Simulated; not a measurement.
Reactions of CH5FInN (`C[NH][InH][F]`).

Calculated with an electronic-structure code (gas phase, PBE0-D4/def2-TZVP geometries, no zero-point term in ΔE). CCSD(T)/CBS is the MP2 limit (def2-TZVPP, def2-QZVPP) plus CCSD(T) − MP2 in def2-TZVPP, frozen cores. DFT in def2-TZVPP. def2 core potentials past Kr. For Ga, In, Nb, Se outer-core shells are correlated without core-valence functions, which leaves a few kJ/mol of doubt a bond. Scalar relativity is left out up to krypton. One conformer a species, not always the lowest.

```tsv
reaction	PBE-D4 (kJ/mol)	CCSD(T)/CBS(def2) (kJ/mol)
`C[NH][InH][F]` + `[SiH3][GaH][SH]` → `[F][InH][SiH3]` + `C[NH][GaH][SH]`	-39	-39
`C[NH][InH][F]` + `CC(C)[O][Al]([F])[Cl]` → `CC(C)[O][InH][F]` + `C[NH][Al]([F])[Cl]`	24	26
`C[NH][InH][F]` + `[O]=[Nb]([OH])([F])[F]` → `C[NH][InH][OH]` + `[O]=[Nb]([F])([F])[F]`	15	17
`C[NH][InH][F]` + H₂Se → `[F][InH][SeH]` + CH₃NH₂	-101	-96
```

Largest T1 diagnostic: 0.022, for `[O]=[Nb]([OH])([F])[F]`.

Wall times of runs on species here: PBE0-D4/def2-TZVP vibrational analysis (10 runs), 4.5 s to 3.5 min each. They ran on 2 to 4 threads of various AMD EPYC, Arm Neoverse and Intel Xeon processors (where recorded). Some shared hosts; development build.
